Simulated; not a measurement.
Question: These are the eigenvalues of the occupied orbitals of an atom or ion with whole-number occupations (hartree). Method: scalar-relativistic Kohn-Sham, r2SCAN, spin-polarised, spherical densities, finite nucleus; meta-GGA in the generalised Kohn-Sham scheme; Fermi nuclear charge, rms radius of each element as measured or else 0.836 A^(1/3) + 0.57 fm; computed with a radial shooting solver on a logarithmic mesh with Libxc functionals.

| orbital | eigenvalue |
|---|---|
| 1s down | -3436.568 |
| 1s up | -3436.568 |
| 2s up | -627.1642 |
| 2s down | -627.1190 |
| 2p up | -536.0604 |
| 2p down | -536.0241 |
| 3s up | -157.8908 |
| 3s down | -157.8829 |
| 3p up | -131.8468 |
| 3p down | -131.8354 |
| 3d up | -106.0168 |
| 3d down | -105.9884 |
| 4s up | -42.23876 |
| 4s down | -42.20412 |
| 4p up | -33.66046 |
| 4p down | -33.63114 |
| 4d up | -23.92775 |
| 4d down | -23.89102 |
| 4f up | -13.25966 |
| 4f down | -13.21218 |
| 5s up | -13.07622 |
| 5s down | -12.86626 |
| 5p up | -10.53086 |
| 5p down | -10.27833 |
| 5d up | -7.50940 |

Which element is it, and in what charge state? The configuration may be excited. Open shells, if any, are filled with parallel spins first.

Answer: Z = 84, polonium, charge +11: Po11+ in [Xe] 4f14 5d5. The list shows which subshells hold electrons but not how many an open one holds; the 1s level, -3436.6 hartree, gives Z - s = 82.9 by -(Z - s)^2/2, which with screening and relativity narrows Z to a few neighbours, and the depths of the outer levels then fix element, charge and occupations together.

Run time: the run behind this took 0.37 s (wall time) on one thread (processor not recorded).
